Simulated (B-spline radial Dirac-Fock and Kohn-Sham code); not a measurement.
Elastic scattering of 500 eV electrons by the At atom

These are calculated numbers from a B-spline atomic structure program; the model is relativistic (Dirac) partial waves in the static field of the Dirac-Fock atom with Furness-McCarthy exchange, without polarisation or absorption potentials.

```tsv
θ (°)	dσ/dΩ (Å²/sr)	Sherman function
0	39.1	0.000
1	38.5	0.000
2	36.7	0.000
3	33.9	0.001
5	26.5	0.001
7	19.0	0.002
10	10.4	0.003
15	3.79	0.004
20	1.63	-0.004
25	0.710	-0.025
30	0.299	-0.061
40	0.230	0.019
50	0.279	0.088
60	0.117	0.171
70	0.00138	0.393
80	0.0782	-0.156
90	0.166	-0.065
100	0.111	-0.039
110	0.0166	-0.174
120	0.0285	-0.231
130	0.0929	-0.098
140	0.0771	-0.090
150	0.0103	-0.212
160	0.0402	0.031
170	0.182	0.009
180	0.266	0.000
```

The total elastic cross section is 4.67 Å², the first transport cross section 1.06 Å² and the second, weighted with (3/2) sin²θ, 1.42 Å². The mean deflection is ⟨1 − cos θ⟩ = 0.227, and 9.6 % of the collisions scatter beyond 90°.

On this grid of angles the cross section has minima near 40°, 70°, 110°, 150°, from interference among the few low partial waves with large phase shifts.
